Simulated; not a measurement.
Reactions of CH5FO2Si (`OCO[SiH2]F`).

Computed with an electronic-structure code on PBE0-D4/def2-TZVP structures; ΔE is electronic, products minus reactants. CCSD(T)/CBS is the MP2 limit (def2-TZVPP, def2-QZVPP) plus CCSD(T) − MP2 in def2-TZVPP, frozen cores. This one scheme is used for every species. Functionals use def2-TZVPP. For Se outer-core shells are correlated without core-valence functions, which leaves a few kJ/mol of doubt a bond. Scalar relativity is left out up to krypton. Each species was taken in one conformer, which may not be the lowest.

| reaction | r2SCAN-D4 (kJ/mol) | PBE-D4 (kJ/mol) | MP2/CBS(def2) (kJ/mol) |
| --- | --- | --- | --- |
| `OCO[SiH2]F` + `OB[SiH3]` → `OCOB[SiH3]` + `O[SiH2]F` | -2 | -2 | -4 |
| `OCO[SiH2]F` + `OC(O)F` → `OC(F)O[SiH2]F` + `OCO` | -4 | -5 | -4 |
| `OCO[SiH2]F` + H–F → `FCO[SiH2]F` + H₂O | -3 | 0 | 5 |
| `OCO[SiH2]F` + `[SiH3][SiH3]` → `OC[SiH2][SiH3]` + `O[SiH2]F` | -25 | -29 | -34 |
| `OCO[SiH2]F` + `C=S` → `F[SiH2]C=S` + `OCO` | 102 | 89 | 103 |
| `OCO[SiH2]F` + `F[SiH](F)S` → `F[SiH2]S[SiH](F)F` + `OCO` | 33 | 23 | 34 |
| `OCO[SiH2]F` + `[SiH3]S` → `F[SiH2]S[SiH3]` + `OCO` | 32 | 21 | 31 |
| `OCO[SiH2]F` + `OCF` → `FCO[SiH2]F` + `OCO` | 3 | 4 | 2 |
| `OCO[SiH2]F` + H₂Se → `F[SiH2][SeH]` + `OCO` | 38 | 26 | 36 |
| `OCO[SiH2]F` + `OBN([SiH3])[SiH3]` → `F[SiH2]N([SiH3])[SiH3]` + `OBOCO` | 9 | 7 | 11 |

Task: Give the CCSD(T)/CBS values in the same order. (Best estimate.)

Result: The calculation gave: -3, -4, 2, -29, 103, 37, 34, 2, 39, 10 kJ/mol.

Largest T1 diagnostic: 0.016, for `C=S`.

Wall-clock times of runs on species here (2 to 13 atoms): PBE-D4/def2-TZVPP single point (24 runs), 0.2 to 4.9 s each; r2SCAN-D4/def2-TZVPP single point (24 runs), 0.45 to 7.5 s each; PBE0-D4/def2-TZVP relaxation (24 runs), 0.76 s to 2.8 min each; PBE0-D4/def2-TZVP vibrational analysis (18 runs), 0.8 s to 8.5 min each. They ran on 2 to 4 threads of various AMD EPYC, Arm Neoverse and Intel Xeon processors (where recorded). Some hosts were shared with other jobs. The program was a development build.
